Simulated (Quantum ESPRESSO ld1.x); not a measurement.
Input file for ld1.x (Quantum ESPRESSO 7.5):

```
 &input
    zed=101.0,
    iswitch=1,
    rel=2,
    dft='RXC-VWN',
    config='[Kr] 4d1',
    rel_dist='energy',
    lsmall=.true.,
    prefix='ld1',
    max_out_wfc=37,
    file_charge='ld1.rho',
 /
```

It prints (banner and zero overlaps left out):

```
     Program LD1 v.7.5 starts

     --------------------------- All-electron run ----------------------------

     dirac relativistic calculation

     atomic number is101.00
     dft =RXC-VWN   lsd =0 sic =0 latt =0  beta=0.20 tr2=1.0E-14
     Exchange-correlation= RXC-VWN
                           (   3   2   0   0   0   0   0)
     mesh =2153 r(mesh) =  99.57185 a.u. xmin = -8.00 dx = 0.00800
     1 Ry =  13.60569312 eV, c = 137.03599908

     n l j   nl                  e(Ry)          e(Ha)          e(eV)
     Spin orbit split results
     1 0 0.5 1S 1( 2.00)    -10946.9440     -5473.4720   -148940.7605
     2 0 0.5 2S 1( 2.00)     -2353.9141     -1176.9571    -32026.6334
     2 1 0.5 2P 1( 2.00)     -2285.0835     -1142.5418    -31090.1453
     2 1 1.5 2P 1( 4.00)     -1838.8435      -919.4218    -25018.7407
     3 0 0.5 3S 1( 2.00)      -813.2833      -406.6416    -11065.2824
     3 1 0.5 3P 1( 2.00)      -783.4898      -391.7449    -10659.9225
     3 1 1.5 3P 1( 4.00)      -674.4513      -337.2257     -9176.3778
     4 0 0.5 4S 1( 2.00)      -387.9543      -193.9772     -5278.3876
     4 1 0.5 4P 1( 2.00)      -374.6552      -187.3276     -5097.4441
     4 1 1.5 4P 1( 4.00)      -337.2816      -168.6408     -4588.9499
     3 2 1.5 3D 1( 4.00)      -631.6298      -315.8149     -8593.7608
     3 2 2.5 3D 1( 6.00)      -610.4502      -305.2251     -8305.5984
     4 2 1.5 4D 1( 1.00)      -318.3366      -159.1683     -4331.1905
     4 2 2.5 4D 1( 0.00)      -310.9644      -155.4822     -4230.8866
     Averaged results
     1 0     1S 1( 2.00)    -10946.9440     -5473.4720   -148940.7605
     2 0     2S 1( 2.00)     -2353.9141     -1176.9571    -32026.6334
     2 1     2P 1( 6.00)     -1987.5902      -993.7951    -27042.5422
     3 0     3S 1( 2.00)      -813.2833      -406.6416    -11065.2824
     3 1     3P 1( 6.00)      -710.7975      -355.3988     -9670.8927
     4 0     4S 1( 2.00)      -387.9543      -193.9772     -5278.3876
     4 1     4P 1( 6.00)      -349.7395      -174.8697     -4758.4480
     3 2     3D 1(10.00)      -618.9220      -309.4610     -8420.8634
     4 2     4D 1( 1.00)      -313.9133      -156.9567     -4271.0081

     final scf error:  9.6E-16 reached in  26 iterations

     Etot =  -64531.491710 Ry,  -32265.745855 Ha, -877995.672980 eV

     Ekin =   85891.753219 Ry,   42945.876610 Ha, 1168616.836098 eV
     Encl = -160686.169593 Ry,  -80343.084796 Ha,-2186246.712585 eV
     Eh   =   10856.246999 Ry,    5428.123499 Ha,  147706.765134 eV
     Exc  =    -593.322336 Ry,    -296.661168 Ha,   -8072.561626 eV

     normalization and overlap integrals

     s(1S/1S) =  1.000000  <r> =   0.0118  <r2> =    0.0002  r(max) =   0.0068
     s(2S/2S) =  1.000000  <r> =   0.0487  <r2> =    0.0029  r(max) =   0.0418
     s(2P/2P) =  1.000000  <r> =   0.0390  <r2> =    0.0020  r(max) =   0.0299
     s(2P/2P) =  1.000000  <r> =   0.0504  <r2> =    0.0031  r(max) =   0.0392
     s(3S/3S) =  1.000000  <r> =   0.1261  <r2> =    0.0183  r(max) =   0.1182
     s(3P/3P) =  1.000000  <r> =   0.1177  <r2> =    0.0163  r(max) =   0.1091
     s(3P/3P) =  1.000000  <r> =   0.1370  <r2> =    0.0218  r(max) =   0.1281
     s(4S/4S) =  1.000000  <r> =   0.2527  <r2> =    0.0722  r(max) =   0.2508
     s(4P/4P) =  1.000000  <r> =   0.2474  <r2> =    0.0698  r(max) =   0.2448
     s(4P/4P) =  1.000000  <r> =   0.2754  <r2> =    0.0861  r(max) =   0.2739
     s(3D/3D) =  1.000000  <r> =   0.1172  <r2> =    0.0160  r(max) =   0.0976
     s(3D/3D) =  1.000000  <r> =   0.1227  <r2> =    0.0175  r(max) =   0.1024
     s(4D/4D) =  1.000000  <r> =   0.2613  <r2> =    0.0784  r(max) =   0.2569
     s(4D/4D) =  1.000000  <r> =   0.2686  <r2> =    0.0827  r(max) =   0.2652

     ------------------------ End of All-electron run ------------------------
```

Run on one thread of a shared host, so times are rough (Intel(R) Xeon(R) Processor @ 2.60GHz): 0.63 s of CPU time, 0.64 s wall, 26 iterations on 2153 mesh points.
